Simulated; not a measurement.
Total energies of Cu(C2H4)Cl (C₂H₄ClCu) from the program at PBE0-D4/def2-TZVP, gas phase (1 Eh = 27.2114 eV = 2625.5 kJ/mol). The reference geometry is relaxed at PBE-D4/def2-SVP.

Cartesian coordinates in Å:
```
Cu -0.309 -0.118 1.182
C 0.345 -0.608 -0.676
C -0.003 0.737 -0.633
H 1.394 -0.931 -0.558
H -0.358 -1.368 -1.059
H -0.992 1.083 -0.980
H 0.760 1.520 -0.479
Cl -0.837 -0.317 3.202
```

| state | geometry | energy (Eh) |
| --- | --- | --- |
| charge 0 singlet | reference | -2178.94654 |
| charge 1 doublet | reference | -2178.59684 |
| free Cu atom (doublet) | – | -1640.24417 |
| free C atom (triplet) | – | -37.80537 |
| free H atom (doublet) | – | -0.50104 |
| free Cl atom (doublet) | – | -459.99739 |

(1) Work out the vertical ionisation energy to the doublet.

(2) What is the binding energy per atom against free atoms?

(1) E(charge 1 doublet) − E(charge 0 singlet) = -2178.59684 − (-2178.94654) = 0.34970 Eh = 9.52 eV. For comparison, −ε of the highest occupied level is 7.29 eV at this level, 2.23 eV less.

(2) Atoms: 1 × (-1640.24417) + 2 × (-37.80537) + 4 × (-0.50104) + 1 × (-459.99739) = -2177.85646 Eh. Binding: -2177.85646 − (-2178.94654) = 1.09008 Eh = 29.66 eV, or 3.71 eV for each of 8 atoms (no zero-point energy, no counterpoise term).

Time and hardware: of two timed runs behind this (PBE0-D4/def2-TZVP single point; inputs of 8 atoms), the shorter took 2.4 s of wall time and the longer 10 s, on 4 threads of Arm Neoverse V2. Launch command: `dft run in.yaml --threads 4 --pin off --events-out ev --progress --plain --max-ram 3916MiB`. The hosts were shared, so the times are rough. The program was a development build.
